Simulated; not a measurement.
Reactions of C₉H₁₀ (`C=C(C)c1ccccc1`).

Computed with an electronic-structure code on PBE0-D4/def2-TZVP structures; ΔE is electronic, products minus reactants. CCSD(T)/CBS adds triple-zeta CCSD(T) − MP2 to the extrapolated MP2 energy (def2 sets, frozen cores). This one scheme is used for every species, atoms too. For atomizations the MP2-based limit and the directly extrapolated one differ by several kJ/mol either way, and by 10 to 25 for some Ge, Se and Sn compounds, so smaller differences from it don't rank the levels. Functionals use def2-TZVPP. No spin–orbit coupling; open shells (•) take unrestricted orbitals. Spin–orbit coupling would lower the free atoms: a little for C. Each species was taken in one conformer, which may not be the lowest.

```
                                                         reaction  CCSD/CBS(def2) (kcal/mol)  PBE0-D4 (kcal/mol)  PBE-D4 (kcal/mol)  B2PLYP (kcal/mol)  CCSD(T)/CBS(def2) (kcal/mol)
                 `C=C(C)c1ccccc1` + CH₃SH → `CSc1ccccc1` + `C=CC`                        4.2                 3.4                2.4                3.3                           4.0
                                  `C=C(C)c1ccccc1` → 9 C• + 10 H•                     2068.9              2145.2             2182.3             2096.7                        2105.8
                `C=C(C)c1ccccc1` + `BN` → `BNC(=C)C` + `c1ccccc1`                        4.0                 3.8                3.6                3.6                           4.7
              `C=C(C)c1ccccc1` + CH₃NH₂ → `C=C(C)CN` + `c1ccccc1`                        0.6                 1.8                2.2                1.1                           1.4
        `C=C(C)c1ccccc1` + `BSC(O)O` → `BSC(O)OC` + `C=Cc1ccccc1`                       11.7                11.7               11.2               10.5                          11.9
      `C=C(C)c1ccccc1` + `CCC(C)C` → `CC(C)C(C)C` + `C=Cc1ccccc1`                        2.0                 2.5                2.4                2.5                           1.9
`C=C(C)c1ccccc1` + `C=CN[SiH3]` → `C=CN([SiH3])c1ccccc1` + `C=CC`                        8.3                 7.8                7.6                8.7                           8.0
             `C=C(C)c1ccccc1` → `C=Cc1ccccc1` + `[CH2]` (triplet)                      103.3               105.6              107.4              103.2                         106.3
                      `C=C(C)c1ccccc1` + H₂ → `C=Cc1ccccc1` + CH₄                      -15.1               -14.4              -13.9              -16.2                         -14.0
```

Largest T1 diagnostic: 0.014, for `BSC(O)O`.

Wall-clock times of runs on species here (2 to 21 atoms): PBE0-D4/def2-TZVPP single point (19 runs), 0.05 to 21 s each on 2 to 4 threads, plus one NVIDIA H100 GPU for 7 of the runs; PBE-D4/def2-TZVPP single point (19 runs), 0.1 to 20 s each on 2 to 4 threads, plus one NVIDIA H100 GPU for 7 of the runs; PBE0-D4/def2-TZVP vibrational analysis (9 runs), 0.15 to 90 s each on 2 to 4 threads, plus one NVIDIA H100 GPU for 2 of the runs; CCSD(T)/def2-TZVPP single point (19 runs), 0.1 s to 3.4 min each on 2 to 4 threads, plus one NVIDIA H100 GPU for 8 of the runs; PBE0-D4/def2-TZVP relaxation (19 runs), 0.15 to 49 s each on 2 to 4 threads, plus one NVIDIA H100 GPU for 8 of the runs. They ran on various AMD EPYC, Arm Neoverse and Intel Xeon processors (where recorded). Some hosts and some GPUs were shared, so the times are rough. The program was a development build.
